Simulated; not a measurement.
`C[S][Mg][S]C` → `[CH2]` (triplet) + `C[S][Mg][SH]`  (formal loss of a carbene)

Computed with an electronic-structure code on PBE0-D4/def2-TZVP structures; ΔE is electronic, products minus reactants. CBS: MP2 limit from def2 TZ/QZ plus the TZ coupled-cluster correction, frozen cores. This one scheme is used for every species. Functionals use def2-TZVPP. B3LYP here is the variant with VWN-RPA as its local correlation; programs differ in this. Triplets are unrestricted, without spin–orbit coupling. For Mg outer-core shells are correlated without core-valence functions, which leaves a few kJ/mol of doubt a bond. One conformer a species, not always the lowest.

(1) Is it downhill or uphill in electronic energy at CCSD(T)/CBS, and by how much? (An estimate is asked.)

(2) What do these levels give: PBE-D4, r2SCAN-D4, PBE, r2SCAN, B3LYP, HF/def2-TZVPP, MP2/def2-TZVPP, CCSD/def2-TZVPP, HF/def2-QZVPP, MP2/def2-QZVPP, SCS-MP2/def2-QZVPP, HF/CBS(def2)? (Best estimate.)

Largest T1 diagnostic among the species: 0.011.

Results:

(1) The program gave: Uphill: ΔE = +96.4 kcal/mol.

(2) The program gave: PBE-D4 98.5, r2SCAN-D4 90.9, PBE 97.2, r2SCAN 90.5, B3LYP 92.8, HF/def2-TZVPP 60.9, MP2/def2-TZVPP 96.4, CCSD/def2-TZVPP 90.3, HF/def2-QZVPP 60.9, MP2/def2-QZVPP 98.3, SCS-MP2/def2-QZVPP 99.0, HF/CBS(def2) 60.9 kcal/mol.

From PBE to PBE0 (25 % exact exchange), in def2-TZVPP and without D4, ΔE moves by −2.4 kcal/mol. In def2-TZVPP, CCSD(T) changes the Hartree–Fock value by +32.2 kcal/mol (the triples alone add +2.9 kcal/mol) and MP2 changes it by +35.5 kcal/mol. The D4 term adds +2.1 kcal/mol with B3LYP and +1.1 kcal/mol with PBE0; it sums over pairs of atoms, weighted by their polarisabilities, and B3LYP, whose exchange is more repulsive, gets the larger term.

Wall-clock times of runs on species here (3 to 11 atoms): PBE-D4/def2-TZVPP single point (3 runs), 0.5 to 2.7 s each on 2 to 4 threads; CCSD(T)/def2-TZVPP single point (3 runs), 1 to 58 s each on 2 to 4 threads, plus one NVIDIA H100 GPU for one of the runs; MP2/def2-QZVPP single point, 15 s on 4 threads; PBE0-D4/def2-TZVP relaxation (3 runs), 2.4 s to 1.9 min each on 2 to 4 threads. They ran on AMD EPYC 7R13 or Intel Xeon 6975P-C. The hosts and some GPUs were shared with other jobs. The program was a development build.
